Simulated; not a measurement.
Kinetic energies: the exact non-interacting value of the Kohn-Sham orbitals and orbital-free approximations, as 100 (|E| - |E exact|)/|E exact|, negative where the magnitude is too small. Species: Ru3+ [Kr] 4d5; Lr2+ [Rn] 5f14 7s1. All-electron calculation, non-relativistic Kohn-Sham, PBE, spin-polarised, spherical densities, point nucleus. Program: a radial shooting solver on a logarithmic mesh with Libxc functionals. Every spin shell is full or empty, so the densities are truly spherical. Functionals are evaluated on that one density, not self-consistently.

[
 {"functional": "exact (hartree)", "Ru3+": "4439.37", "Lr2+": "33556.3"},
 {"functional": "Thomas-Fermi", "Ru3+": "-5.49", "Lr2+": "-4.24"},
 {"functional": "von Weizsacker", "Ru3+": "-56.60", "Lr2+": "-67.50"},
 {"functional": "TF + vW", "Ru3+": "+37.91", "Lr2+": "+28.26"},
 {"functional": "TF + vW/9", "Ru3+": "-0.67", "Lr2+": "-0.63"},
 {"functional": "TF + vW/5", "Ru3+": "+3.19", "Lr2+": "+2.26"},
 {"functional": "LC94", "Ru3+": "+0.08", "Lr2+": "+0.04"},
 {"functional": "APBEK", "Ru3+": "+0.15", "Lr2+": "+0.06"},
 {"functional": "revAPBEK", "Ru3+": "+0.34", "Lr2+": "+0.18"},
 {"functional": "Perdew 92", "Ru3+": "-0.66", "Lr2+": "-0.62"},
 {"functional": "Pearson", "Ru3+": "-0.95", "Lr2+": "-0.76"},
 {"functional": "PG1", "Ru3+": "+15.92", "Lr2+": "+11.26"},
 {"functional": "DePristo-Kress", "Ru3+": "-0.06", "Lr2+": "-0.19"},
 {"functional": "Ernzerhof", "Ru3+": "-0.36", "Lr2+": "-0.45"}
]

Of two timed runs behind this, the shorter took 0.17 s of wall time and the longer 0.34 s, on one thread (processor not recorded).
